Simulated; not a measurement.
Input:

```yaml
crystal:
  periodic: [false, false, false]
  atoms:
    - { symbol: In, position_ang: [-0.343876, -0.100778, -0.239865] }
    - { symbol: H, position_ang: [1.513014, -0.677099, 0.387377] }
    - { symbol: O, position_ang: [-0.327972, 0.505216, -2.113521] }
    - { symbol: O, position_ang: [-1.797139, -1.061804, 0.678678] }
    - { symbol: H, position_ang: [1.378027, 0.193534, 0.838686] }
    - { symbol: F, position_ang: [0.685861, 1.216776, 1.088051] }
    - { symbol: H, position_ang: [0.48543, 1.024431, -2.274404] }
    - { symbol: H, position_ang: [-1.593347, -1.100275, 1.634998] }
basis:
  gaussian: { orbitals: def2-SVP }
hamiltonian:
  xc: lda
md:
  timestep: 0.5
  n_steps: 200
  ensemble: nve
  temperature: 100.0
  initial_velocities: maxwell_boltzmann
  seed: 6646
```

Launched with:

```bash
$ dft run input.yaml --threads 2 --pin off --max-ram 3072MiB --backend cpu --events-out ev --progress --plain --runs-dir out
```

Hardware: 2 threads of INTEL(R) XEON(R) PLATINUM 8581C CPU @ 2.10GHz (Emerald Rapids), with other jobs on the host.

Roughly how long does this run take, and how much memory?

100 s, with a peak of 0.14 GiB, for 201 ionic steps.
